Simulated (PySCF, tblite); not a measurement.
Isomers of C5H14FNSi. Computed with GFN2-xTB (tblite): harmonic, unscaled wavenumbers at the GFN2-xTB geometry, gas phase. This tight-binding method is rough: wavenumbers can miss measured ones by several per cent, in bad cases by 10 to 20. Modes of hydrogen on silicon can be 10 to 20 % off. One conformer each.

Electronic energies: PBE0/pcSseg-1 single points on the GFN2-xTB geometries (PySCF, gas phase).

| SMILES | electronic energy, lowest = 0 (kcal/mol) |
| --- | --- |
| CNC(C)(C)[SiH2]CF | 48.1 |
| CNC(C)(C)C[SiH2]F | 0.0 |
| CCN[SiH2][C@H](C)CF | 22.6 |

Question: How do GFN2-xTB zero-point energies change the relative energies?

Answer: 
| SMILES | ZPE (kcal/mol) | of it from modes above 1550 cm⁻¹ | electronic (kcal/mol) | with ZPE, lowest = 0 (kcal/mol) | lowest mode (cm⁻¹) | rings |
| --- | --- | --- | --- | --- | --- | --- |
| CNC(C)(C)C[SiH2]F | 115.0 | 58.7 | 0.0 | 0.0 | 21 | 0 |
| CCN[SiH2][C@H](C)CF | 115.1 | 58.3 | 22.6 | 22.7 | 32 | 0 |
| CNC(C)(C)[SiH2]CF | 114.0 | 58.2 | 48.1 | 47.1 | 42 | 0 |

The zero-point energies span 1.1 kcal/mol, from `CNC(C)(C)[SiH2]CF` to `CCN[SiH2][C@H](C)CF`. The order is unchanged.

Question: And how do the electronic energies of GFN2-xTB itself compare?

Answer: `CNC(C)(C)C[SiH2]F` 0.0; `CCN[SiH2][C@H](C)CF` 26.2; `CNC(C)(C)[SiH2]CF` 54.6 kcal/mol, lowest = 0. Against the energies above, taken from the same isomer `CNC(C)(C)C[SiH2]F`, the largest difference is 6.5 kcal/mol.

Wall-clock times with 22 atoms in the input: PBE0/pcSseg-1 NMR shielding in PySCF (3 runs), 44 to 71 s each. They ran on one thread of Arm Neoverse N1 or Arm Neoverse V1. The times give a sense of scale. The hosts were shared, so the times are rough.
